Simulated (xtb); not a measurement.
xtb input:

```bash
xtb mol.xyz --gfn 2 --sp --chrg 0 --uhf 2
```
mol.xyz:
```
2

K     -0.00000000    -0.00000000    -0.70776611
F      0.00000000     0.00000000     1.49417289
```

Question: Which total energy does the run end on?

Answer: -4.75985 Eh (GFN2-xTB).
